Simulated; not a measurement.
Program: an electronic-structure code. Geometries: PBE0-D4/def2-TZVP. ΔE: electronic, gas phase. CBS: MP2 limit from def2 TZ/QZ plus the TZ coupled-cluster correction, frozen cores. DFT in def2-TZVPP. B3LYP here is the variant with VWN-RPA as its local correlation; programs differ in this. For Ge outer-core shells are correlated without core-valence functions, which leaves a few kJ/mol of doubt a bond. Scalar relativity is left out up to krypton. One conformer a species, not always the lowest.

Reaction (redistribution): `C[B]([GeH3])[AlH][F]` + `[F][GeH3]` → `[F][AlH][GeH3]` + `C[B](F)[GeH3]`

`C[B]([GeH3])[AlH][F]`:

Z-matrix (Å, degrees):
```
C
B 1 1.556
H 1 1.092 2 116.9
H 1 1.093 2 116.0 3 132.2
H 1 1.107 2 101.5 3 -114.3
Ge 2 2.075 1 117.6 3 -156.6
Al 2 2.126 1 125.3 3 26.8
H 6 1.543 2 113.4 1 -139.9
H 6 1.543 2 113.9 1 -15.9
H 6 1.545 2 107.4 1 103.0
F 7 1.658 2 117.4 1 -97.5
H 7 1.588 2 127.2 1 85.5
```

`[F][GeH3]`:

```xyz
5

F    -1.297   -0.505    0.888
Ge    0.072    0.028   -0.049
H    -0.295   -0.214   -1.518
H     0.258    1.515    0.272
H     1.262   -0.825    0.407
```

`[F][AlH][GeH3]`:

Z-matrix (Å, degrees):
```
Ge
Al 1 2.469
H 1 1.540 2 111.5
H 1 1.542 2 110.5 3 118.6
H 1 1.538 2 112.6 3 -121.4
F 2 1.652 1 116.9 3 149.2
H 2 1.581 1 126.9 3 -31.6
```

`C[B](F)[GeH3]`:

```xyz
10

C     0.695    0.663   -1.304
B    -0.248   -0.347   -0.591
F    -0.943   -1.214   -1.320
Ge   -0.521   -0.450    1.478
H     1.713    0.570   -0.908
H     0.720    0.548   -2.389
H     0.389    1.687   -1.060
H    -1.997   -0.215    1.852
H     0.325    0.597    2.226
H    -0.132   -1.839    2.017
```

```json
{"level": "B3LYP-D4", "ΔE (kJ/mol)": "-147.5"}
{"level": "CAM-B3LYP", "ΔE (kJ/mol)": "-152.0"}
{"level": "HF/def2-SVP", "ΔE (kJ/mol)": "-147.5"}
{"level": "MP2/CBS(def2)", "ΔE (kJ/mol)": "-145.3"}
```

(1) What does CCSD(T)/CBS give? (An estimate is asked.)

Largest T1 diagnostic among the species: 0.013.

Results:

(1) Computed: -146.6 kJ/mol. The listed levels differ from it by -0.9, -5.4, -0.9, 1.3 kJ/mol.

The D4 term adds +3.4 kJ/mol with B3LYP and +2.0 kJ/mol with PBE0; it sums over pairs of atoms, weighted by their polarisabilities, and B3LYP, whose exchange is more repulsive, gets the larger term. At CCSD(T), def2-SVP lies −6.6 kJ/mol from the extrapolated value and def2-TZVPP +0.5 kJ/mol.

CCSD(T)/CBS has its own doubt, a few kJ/mol and more with outer-core shells, so smaller differences from it don't rank the levels.

Wall-clock times of runs on species here (5 to 12 atoms): PBE0-D4/def2-TZVPP single point (4 runs), 1.2 to 6 s each on 2 to 4 threads; CCSD(T)/def2-SVP single point (4 runs), 1.4 to 15 s each on 2 to 4 threads; B3LYP-D4/def2-TZVPP single point (4 runs), 1.8 to 8.5 s each on 2 to 4 threads; PBE0-D4/def2-TZVP relaxation (4 runs), 8.5 to 54 s each on 2 to 4 threads; CCSD(T)/def2-TZVPP single point (4 runs), 3 s to 6.9 min each on 2 to 4 threads, plus one NVIDIA H100 GPU for one of the runs; PBE0-D4/def2-TZVP vibrational analysis (4 runs), 36 s to 4.2 min each on 2 to 4 threads. They ran on various AMD EPYC and Arm Neoverse processors (where recorded). Some hosts and some GPUs were shared, and the program was a development build.
